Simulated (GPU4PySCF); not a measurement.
C6H18Al2O4, neutral, multiplicity 1.

```xyz
30

Al     1.0001     0.0759    -0.6909
Al    -1.1576     0.1657     0.6151
C     -0.1227     1.7823    -0.1985
H      0.8806     2.2282    -0.1744
H     -0.6036     2.2808     0.6551
H     -0.6181     2.1210    -1.1099
O      2.4208    -0.0370     0.2342
C      2.6124    -0.2577     1.6075
H      3.6842    -0.3147     1.8217
H      2.1792     0.5478     2.2125
H      2.1508    -1.1995     1.9358
O      1.1200     0.1301    -2.3799
C      2.2093    -0.0924    -3.2400
H      2.3361     0.7630    -3.9126
H      3.1472    -0.2360    -2.6899
H      2.0323    -0.9826    -3.8548
C     -0.2732    -1.5424    -0.2452
H     -0.8061    -2.0261     0.5853
H      0.6802    -2.0877    -0.2496
H     -0.8042    -1.7963    -1.1645
O     -0.8090     0.2165     2.2752
C     -1.0044    -0.6865     3.3280
H     -0.4569    -0.3435     4.2117
H     -2.0647    -0.7695     3.5950
H     -0.6360    -1.6926     3.0802
O     -2.7481     0.2006     0.0272
C     -3.2248     0.1252    -1.2911
H     -3.9962     0.8853    -1.4536
H     -2.4329     0.2854    -2.0369
H     -3.6722    -0.8572    -1.4839
```

Geometry: ωB97X-D3(BJ)/def2-TZVP. The isomer is the one that the SMILES or the coordinates give; other isomers of the formula were not compared. The values are those of a single conformer.

The numbers are results of PBE0/pcSseg-1 (GPU4PySCF), not measurements. Non-relativistic, no solvent.

Computed absolute GIAO shielding of each atom: isotropic value and principal components (ppm):
```
atom  σ(iso)    σ11    σ22    σ33   span
----  ------  -----  -----  -----  -----
Al1    489.1  440.9  457.7  568.6  127.7
Al2    489.8  437.7  461.6  570.1  132.5
C3     192.9  186.8  189.9  202.2   15.4
H4      31.0   26.1   29.8   37.1   11.0
H5      30.9   26.1   29.6   37.1   10.9
H6      31.6   27.4   28.0   39.3   12.0
O7     316.0  231.0  349.4  367.5  136.5
C8     132.1  106.8  108.5  181.1   74.4
H9      27.8   23.1   25.6   34.8   11.8
H10     27.9   23.6   26.6   33.3    9.7
H11     28.1   23.9   26.8   33.6    9.7
O12    329.9  281.9  340.6  367.2   85.3
C13    131.8  102.7  107.2  185.6   82.9
H14     27.8   23.0   25.0   35.3   12.2
H15     27.6   22.3   26.1   34.4   12.1
H16     27.8   23.1   25.1   35.2   12.1
C17    194.1  185.8  194.1  202.6   16.8
H18     30.9   26.7   29.1   37.1   10.4
H19     31.0   26.3   29.6   37.1   10.8
H20     31.5   27.2   28.2   39.0   11.9
O21    315.1  250.4  339.0  355.8  105.4
C22    132.6  105.6  107.8  184.5   78.9
H23     27.9   23.6   25.0   35.0   11.4
H24     27.7   22.9   25.2   35.0   12.2
H25     28.0   23.3   26.3   34.5   11.2
O26    331.5  287.1  343.2  364.4   77.3
C27    133.1  105.0  110.4  183.8   78.8
H28     27.8   23.3   24.8   35.2   11.9
H29     28.0   22.8   27.5   33.7   10.9
H30     27.8   23.8   24.8   35.0   11.2
```
